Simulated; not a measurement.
A structure relaxed at r2SCAN-D4/def2-SVP, charge 0, quartet:

Cartesian coordinates in Å:
```
Cr 0.004 0.003 -0.011
N -1.979 0.764 -0.486
C -2.888 -0.394 -0.617
C -2.463 1.658 0.589
C -1.976 1.525 -1.755
H -3.910 -0.046 -0.857
H -2.903 -0.952 0.329
H -2.525 -1.047 -1.423
H -2.535 1.099 1.530
H -1.752 2.486 0.714
H -3.457 2.061 0.315
H -1.297 2.382 -1.662
H -1.629 0.879 -2.571
H -3.001 1.883 -1.968
N 1.975 -0.773 0.487
C 1.872 -2.245 0.579
C 2.973 -0.419 -0.548
C 2.437 -0.225 1.782
H 2.865 -2.679 0.802
H 1.509 -2.640 -0.381
H 1.166 -2.510 1.377
H 2.677 -0.856 -1.509
H 3.018 0.673 -0.648
H 3.964 -0.808 -0.247
H 2.490 0.870 1.707
H 1.728 -0.498 2.572
H 3.439 -0.630 2.019
Cl 0.153 -0.925 -2.083
Cl -0.779 -0.730 2.010
Cl 0.824 2.094 -0.045
```

Q: Give its formula, name or SMILES and point group.

A: Cr(NMe3)2Cl3 (C6H18Cl3CrN2). Point group Cs (tolerance 0.1 Å).

Q: Summarise the bond lengths by kind (pairs closer than 1.2 times the sum of covalent radii, bridged metal pairs left out).

A: 6 × C–N 1.48 Å; 3 × Cl–Cr 2.25 to 2.29 Å; 2 × Cr–N 2.18 Å; 18 × C–H 1.10 to 1.11 Å. The metal has 5 neighbours: N 2.18 Å, N 2.18 Å, Cl 2.27 Å, Cl 2.29 Å, Cl 2.25 Å.

Timing: the r2SCAN-D4/def2-SVP relaxation behind this (30 atoms in its input) took 83 s on one NVIDIA H100 GPU, with 2 threads of AMD EPYC 7R13. Launch command: `dft run in.yaml --threads 2 --pin off --events-out ev --progress --plain --max-ram 20480MiB --backend cuda --devices 0, --max-vram 18GiB`. The host and GPU were shared, and the program was a development build.
